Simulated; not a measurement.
Relaxation of [LaCl2]+ (start shape: bent 90; pre-relaxed with B3LYP (VWN5)-D3(BJ)/def2-TZVP with def2 ECPs). Method: frozen-core CCSD(T)/def2-TZVP with def2 ECPs, restricted.

Input:
```yaml
crystal:
  periodic: [false, false, false]
  atoms:
    - { symbol: La, position_ang: [0.0, 0.0, -0.988761] }
    - { symbol: Cl, position_ang: [2.035264, 0.0, 0.494381] }
    - { symbol: Cl, position_ang: [-2.035264, 0.0, 0.494381] }
basis:
  gaussian: { orbitals: def2-TZVP }
correlation:
  method: ccsd_t
scf:
  omitted_lower_state_checks: [cluster_reference, increment]
total_charge: 1
magnetization:
  spin_polarized: false
relax:
  f_tol: 0.004
  max_steps: 150
  escape_saddle: false
```

Output:

```
[...]
perturbative tasks: 728 of 3640
perturbative tasks: 910 of 3640
perturbative tasks: 1092 of 3640
perturbative tasks: 1274 of 3640
perturbative tasks: 1456 of 3640
perturbative tasks: 1638 of 3640
perturbative tasks: 1820 of 3640
perturbative tasks: 2002 of 3640
perturbative tasks: 2184 of 3640
perturbative tasks: 2366 of 3640
perturbative tasks: 2548 of 3640
perturbative tasks: 2730 of 3640
perturbative tasks: 2912 of 3640
perturbative tasks: 3094 of 3640
perturbative tasks: 3276 of 3640
perturbative tasks: 3458 of 3640
perturbative correction -0.68841009 eV, -0.0252986040 hartree
the calculation of the forces begins
relax step   2: F+E_penalty+E_count = -25871.08298329 eV  Δ(F+E_penalty+E_count) = -5.734e-4 eV  max|allowed force component| = 2.460e-2 eV/Å  Δτ_max = 0.0175 Å  (57 SCF iters, accepted)
these checks for a lower state are left out or cut short: starts, cluster_reference, orbital_swaps, neighbouring_geometries, increment
integrals: 0.15 GiB planned
877 factors; integrals over basis functions are off by at most 3.2e-4 eV
mean field: 0.28 GiB planned
mean field evaluation 32: about -25854.2631 eV, gradient 1.4e0 eV
mean field -25854.42656075 eV, -950.1326513477 hartree, gradient 7.5e-7 eV, S^2 0.000000; 0 other end points of the search recorded, 0 dependent functions left out
10 core orbitals not correlated
reference -25854.42656075 eV, -950.1326513477 hartree; 12, 12 occupied and 92, 92 virtual orbitals, 877 factors
densities: 0.80 GiB planned
second order -15.09296766 eV of doubles, -0.00000000 eV of singles
coupled cluster: 0.51 GiB planned
cycle   1  -15.59836687 eV  change   -5.1e-1 eV  update   9.5e-2  0.12 s
cycle   2  -15.87493035 eV  change   -2.8e-1 eV  update   3.3e-2  0.11 s
cycle   3  -15.97986264 eV  change   -1.0e-1 eV  update   1.9e-2  0.11 s
cycle   4  -15.97165875 eV  change    8.2e-3 eV  update   5.9e-3  0.11 s
cycle   5  -15.96799901 eV  change    3.7e-3 eV  update   2.2e-3  0.11 s
cycle   6  -15.96808319 eV  change   -8.4e-5 eV  update   6.7e-4  0.11 s
cycle   7  -15.96810544 eV  change   -2.2e-5 eV  update   2.6e-4  0.11 s
cycle   8  -15.96812718 eV  change   -2.2e-5 eV  update   9.3e-5  0.11 s
cycle   9  -15.96816197 eV  change   -3.5e-5 eV  update   3.2e-5  0.11 s
cycle  10  -15.96816082 eV  change    1.2e-6 eV  update   1.0e-5  0.11 s
cycle  11  -15.96815766 eV  change    3.2e-6 eV  update   4.1e-6  0.11 s
perturbative tasks: 0 of 3640
perturbative tasks: 182 of 3640
perturbative tasks: 364 of 3640
perturbative tasks: 546 of 3640
perturbative tasks: 728 of 3640
perturbative tasks: 910 of 3640
perturbative tasks: 1092 of 3640
perturbative tasks: 1274 of 3640
perturbative tasks: 1456 of 3640
perturbative tasks: 1638 of 3640
perturbative tasks: 1820 of 3640
perturbative tasks: 2002 of 3640
perturbative tasks: 2184 of 3640
perturbative tasks: 2366 of 3640
perturbative tasks: 2548 of 3640
perturbative tasks: 2730 of 3640
perturbative tasks: 2912 of 3640
perturbative tasks: 3094 of 3640
perturbative tasks: 3276 of 3640
perturbative tasks: 3458 of 3640
perturbative correction -0.68830363 eV, -0.0252946917 hartree
the calculation of the forces begins
relax step   3: F+E_penalty+E_count = -25871.08302203 eV  Δ(F+E_penalty+E_count) = -3.874e-5 eV  max|allowed force component| = 4.068e-3 eV/Å  Δτ_max = 0.0036 Å  (58 SCF iters, accepted)
these checks for a lower state are left out or cut short: starts, cluster_reference, orbital_swaps, neighbouring_geometries, increment
integrals: 0.15 GiB planned
877 factors; integrals over basis functions are off by at most 3.2e-4 eV
mean field: 0.28 GiB planned
mean field -25854.42637857 eV, -950.1326446528 hartree, gradient 7.5e-7 eV, S^2 0.000000; 0 other end points of the search recorded, 0 dependent functions left out
10 core orbitals not correlated
reference -25854.42637857 eV, -950.1326446528 hartree; 12, 12 occupied and 92, 92 virtual orbitals, 877 factors
densities: 0.80 GiB planned
second order -15.09322855 eV of doubles, -0.00000000 eV of singles
coupled cluster: 0.51 GiB planned
cycle   1  -15.59854587 eV  change   -5.1e-1 eV  update   9.5e-2  0.12 s
cycle   2  -15.87511636 eV  change   -2.8e-1 eV  update   3.3e-2  0.11 s
cycle   3  -15.98003636 eV  change   -1.0e-1 eV  update   1.9e-2  0.11 s
cycle   4  -15.97183192 eV  change    8.2e-3 eV  update   5.9e-3  0.11 s
cycle   5  -15.96817426 eV  change    3.7e-3 eV  update   2.2e-3  0.11 s
cycle   6  -15.96825805 eV  change   -8.4e-5 eV  update   6.7e-4  0.10 s
cycle   7  -15.96828016 eV  change   -2.2e-5 eV  update   2.6e-4  0.11 s
cycle   8  -15.96830198 eV  change   -2.2e-5 eV  update   9.3e-5  0.11 s
cycle   9  -15.96833679 eV  change   -3.5e-5 eV  update   3.2e-5  0.11 s
cycle  10  -15.96833567 eV  change    1.1e-6 eV  update   1.0e-5  0.10 s
cycle  11  -15.96833269 eV  change    3.0e-6 eV  update   4.1e-6  0.11 s
perturbative tasks: 0 of 3640
perturbative tasks: 182 of 3640
perturbative tasks: 364 of 3640
perturbative tasks: 546 of 3640
perturbative tasks: 728 of 3640
perturbative tasks: 910 of 3640
perturbative tasks: 1092 of 3640
perturbative tasks: 1274 of 3640
perturbative tasks: 1456 of 3640
perturbative tasks: 1638 of 3640
perturbative tasks: 1820 of 3640
perturbative tasks: 2002 of 3640
perturbative tasks: 2184 of 3640
perturbative tasks: 2366 of 3640
perturbative tasks: 2548 of 3640
perturbative tasks: 2730 of 3640
perturbative tasks: 2912 of 3640
perturbative tasks: 3094 of 3640
perturbative tasks: 3276 of 3640
perturbative tasks: 3458 of 3640
perturbative correction -0.68831190 eV, -0.0252949958 hartree
the calculation of the forces begins
relax step   4: F+E_penalty+E_count = -25871.08302315 eV  Δ(F+E_penalty+E_count) = -1.120e-6 eV  max|allowed force component| = 2.178e-5 eV/Å  Δτ_max = 0.0004 Å  (58 SCF iters, accepted)
these checks for a lower state are left out or cut short: cluster_reference, increment
integrals: 0.15 GiB planned
877 factors; integrals over basis functions are off by at most 3.2e-4 eV
mean field: 0.28 GiB planned
mean field evaluation 64: about -25854.4264 eV, gradient 2.9e-2 eV
mean field -25854.42637857 eV, -950.1326446528 hartree, gradient 7.5e-7 eV, S^2 0.000000; 1 other end points of the search recorded, 0 dependent functions left out
10 core orbitals not correlated
reference -25854.42637857 eV, -950.1326446528 hartree; 12, 12 occupied and 92, 92 virtual orbitals, 877 factors
densities: 0.80 GiB planned
second order -15.09322855 eV of doubles, -0.00000000 eV of singles
coupled cluster: 0.51 GiB planned
cycle   1  -15.59854587 eV  change   -5.1e-1 eV  update   9.5e-2  0.12 s
cycle   2  -15.87511636 eV  change   -2.8e-1 eV  update   3.3e-2  0.11 s
cycle   3  -15.98003636 eV  change   -1.0e-1 eV  update   1.9e-2  0.11 s
cycle   4  -15.97183192 eV  change    8.2e-3 eV  update   5.9e-3  0.11 s
cycle   5  -15.96817426 eV  change    3.7e-3 eV  update   2.2e-3  0.11 s
cycle   6  -15.96825804 eV  change   -8.4e-5 eV  update   6.7e-4  0.11 s
cycle   7  -15.96828016 eV  change   -2.2e-5 eV  update   2.6e-4  0.11 s
cycle   8  -15.96830197 eV  change   -2.2e-5 eV  update   9.3e-5  0.11 s
cycle   9  -15.96833679 eV  change   -3.5e-5 eV  update   3.2e-5  0.11 s
cycle  10  -15.96833566 eV  change    1.1e-6 eV  update   1.0e-5  0.11 s
cycle  11  -15.96833273 eV  change    2.9e-6 eV  update   4.1e-6  0.11 s
perturbative tasks: 0 of 3640
perturbative tasks: 182 of 3640
perturbative tasks: 364 of 3640
perturbative tasks: 546 of 3640
perturbative tasks: 728 of 3640
perturbative tasks: 910 of 3640
perturbative tasks: 1092 of 3640
perturbative tasks: 1274 of 3640
perturbative tasks: 1456 of 3640
perturbative tasks: 1638 of 3640
perturbative tasks: 1820 of 3640
perturbative tasks: 2002 of 3640
perturbative tasks: 2184 of 3640
perturbative tasks: 2366 of 3640
perturbative tasks: 2548 of 3640
perturbative tasks: 2730 of 3640
perturbative tasks: 2912 of 3640
perturbative tasks: 3094 of 3640
perturbative tasks: 3276 of 3640
perturbative tasks: 3458 of 3640
perturbative correction -0.68831190 eV, -0.0252949958 hartree
the calculation of the forces begins
Total energy: -25871.08302320 eV, -950.7447650526 hartree
Atom 0 at     0.000000    -0.000000    -0.971900 Å, force     0.000000    -0.000000     0.000022 eV/Å
Atom 1 at     2.054056    -0.000000     0.485950 Å, force    -0.000010    -0.000000    -0.000011 eV/Å
Atom 2 at    -2.054056     0.000000     0.485950 Å, force     0.000010    -0.000000    -0.000011 eV/Å
Dipole moment:    -0.000000    -0.000000    -1.622355 e Å
Checks for a lower state left out: cluster_reference, increment
```

Vibrations at the relaxed geometry, end of the output:

```
perturbative tasks: 728 of 3640
perturbative tasks: 910 of 3640
perturbative tasks: 1092 of 3640
perturbative tasks: 1274 of 3640
perturbative tasks: 1456 of 3640
perturbative tasks: 1638 of 3640
perturbative tasks: 1820 of 3640
perturbative tasks: 2002 of 3640
perturbative tasks: 2184 of 3640
perturbative tasks: 2366 of 3640
perturbative tasks: 2548 of 3640
perturbative tasks: 2730 of 3640
perturbative tasks: 2912 of 3640
perturbative tasks: 3094 of 3640
perturbative tasks: 3276 of 3640
perturbative tasks: 3458 of 3640
perturbative correction -0.68827739 eV, -0.0252937275 hartree
the calculation of the forces begins
Total energy: -25871.08302252 eV, -950.7447650275 hartree
Atom 0 at     0.000000     0.000000    -0.971900 Å, force    -0.000000    -0.000000     0.000019 eV/Å
Atom 1 at     2.054056     0.000000     0.485950 Å, force    -0.000010    -0.000000    -0.000010 eV/Å
Atom 2 at    -2.054056     0.000000     0.485950 Å, force     0.000010    -0.000000    -0.000010 eV/Å
Dipole moment:    -0.000000     0.000000    -1.622355 e Å
Vibrations: 76.77 378.61 378.77 cm⁻¹, zero-point energy 0.051711 eV
Checks for a lower state left out: cluster_reference, increment
```

Outcome: the intended bonds are there, in a shape that is bent, 109°; minimum. Frozen orbitals beyond the core potentials: 10. Spin–orbit coupling is left out, which matters for heavy atoms. Bonds are judged by distance (1.2 times the sum of covalent radii, 1.32 for bridging hydrogen, 1.5 where pieces are held stiffly; atoms across a flat four-ring of two O, N, S or halogen bridges, and doubly bridged s-block atoms, are not joined).
